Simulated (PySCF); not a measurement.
# What went wrong, or what changed?

The sound run of [Ce(C4H4)H2]− (singlet in the valence; each metal's 4f electrons, 1 of them, lie in its core potential, out of spins and levels) uses PySCF 2.14.0, RKS TPSS, Ce lcecp-1-SVP with ECP47, C def2-SVP, H def2-SVP; non-relativistic Hamiltonian with scalar-relativistic core potentials where named; density fitting; no spin-orbit coupling, grid (50, 194), threshold 1e-8 and 55 cycles at the relaxed geometry. This run, with dm0 from free metal ions and neutral atoms, differs:

```python
mol = gto.M(atom='''
Ce     0.18371    -0.00000    -0.67132
C      0.69690     0.75504     1.71163
C     -0.77020     0.70778     1.86667
C     -0.77020    -0.70778     1.86667
C      0.69690    -0.75504     1.71163
H      1.43333     1.43463     2.16495
H     -1.57016     1.45881     1.78049
H     -1.57016    -1.45881     1.78049
H      1.43333    -1.43463     2.16495
H      1.77210    -0.00000    -2.33514
H     -1.93060    -0.00000    -1.39317''',
    basis={'Ce': 'lcecp-1-SVP', 'C': 'def2-SVP', 'H': 'def2-SVP'},
    ecp={'Ce': 'lcecp-1-SVP'},
    charge=-1, spin=0)
mf = dft.RKS(mol, xc='TPSS')
mf.grids.atom_grid = (10, 14)  # f atoms: unpruned
mf = mf.density_fit()  # fitting sets: Ce AutoAux, C def2-universal-JKFIT, H def2-universal-JKFIT
mf.conv_tol = 1e-08; mf.max_cycle = 55
mf.kernel(dm0)
mf.nuc_grad_method().kernel()
```

What was changed, and how did it end?

The integration grid was changed. It converged in 26 cycles, -1.981 eV from the sound run, largest force component 25.10 eV/Å. These settings are unsound on purpose: the numbers aren't the compound's.
```
init E= -193.669145932672
cycle= 1 E= -174.940147223379  delta_E= 18.7  |g|= 5.28  |ddm|= 20.5
cycle= 2 E= -121.741251693932  delta_E= 53.2  |g|= 9.94  |ddm|= 23.7
cycle= 3 E= -183.305128962385  delta_E= -61.6  |g|=  2.6  |ddm|= 22.1
cycle= 4 E= -182.001275714559  delta_E=  1.3  |g|= 3.31  |ddm|=   18
cycle= 5 E= -187.738820220262  delta_E= -5.74  |g|= 1.04  |ddm|= 17.1
...
cycle= 24 E= -188.192083685873  delta_E= -9.14e-08  |g|= 0.000201  |ddm|= 0.00445
cycle= 25 E= -188.192083703589  delta_E= -1.77e-08  |g|= 8.39e-05  |ddm|= 0.00235
cycle= 26 E= -188.192083708075  delta_E= -4.49e-09  |g|= 2.66e-05  |ddm|= 0.001
Extra cycle  E= -188.192083702828  delta_E= 5.25e-09  |g|= 0.000106  |ddm|= 0.00121
converged SCF energy = -188.192083702828
```

Run from Python with OMP_NUM_THREADS=2; the lines above give its settings. Where DIIS fails, smearing, a level shift and second-order steps follow.
It took 6.9 s on 2 threads of Intel(R) Xeon(R) 6975P-C (Granite Rapids), on a shared host.

No frequency check is given that shows the relaxed geometry to be a minimum. An lcecp potential fixes the number of 4f electrons, so in runs with it no electron can move into or out of that shell.
